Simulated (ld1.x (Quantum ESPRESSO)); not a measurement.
u(r) = r·R(r): atom against pseudo-atom (californium)

Columns: radius, all-electron u(r) and pseudo u(r) of the 6s shell (level -62.97 eV) of californium in the configuration [Xe] 4f14 5d10 5f10 6s2 6p6 6d0 7s1 7p0; PBE, scalar-relativistic, TM semilocal scheme, ld1.x (Quantum ESPRESSO) 7.5.

```tsv
r (bohr)	all-electron	pseudo
0.138	0.0782	-0.0693
0.275	-0.2727	-0.1470
0.413	0.4777	-0.2442
0.550	0.5026	-0.3689
0.688	-0.0013	-0.5276
0.825	-0.5309	-0.7093
0.963	-0.8839	-0.8855
1.100	-1.0410	-1.0068
1.238	-1.0567	-1.0390
1.375	-0.9867	-0.9833
1.513	-0.8738	-0.8737
1.650	-0.7477	-0.7477
1.788	-0.6232	-0.6232
1.925	-0.5106	-0.5106
2.062	-0.4127	-0.4127
2.200	-0.3294	-0.3294
2.338	-0.2607	-0.2607
2.475	-0.2053	-0.2053
2.613	-0.1606	-0.1606
2.750	-0.1252	-0.1252
2.888	-0.0971	-0.0971
3.025	-0.0752	-0.0752
3.162	-0.0580	-0.0580
3.300	-0.0447	-0.0447
3.438	-0.0343	-0.0343
3.575	-0.0263	-0.0263
```

**Question.** How many radial nodes do the two functions have?

**Answer.** The all-electron 6s function has n − l − 1 = 5 (the table is too coarse to show those close to the nucleus); the pseudo-wave has 0, since the states of the same l below it are removed with the core.

**Question.** At about which radius was the pseudo-wave matched?

**Answer.** 1.65 bohr, where the columns begin to agree (steps of 0.14 bohr).

**Question.** Where does each function peak?

**Answer.** Outermost all-electron maximum near 1.24 bohr, pseudo maximum near 1.24 bohr (to the table’s step).

**Question.** Is the pseudo-wave norm-conserving?

**Answer.** Yes: the TM semilocal scheme keeps the norm inside the radius equal to the all-electron one, which fixes the energy derivative of the logarithmic derivative at the level.

The run behind this took 2.6 s (wall time) on one thread (processor not recorded).
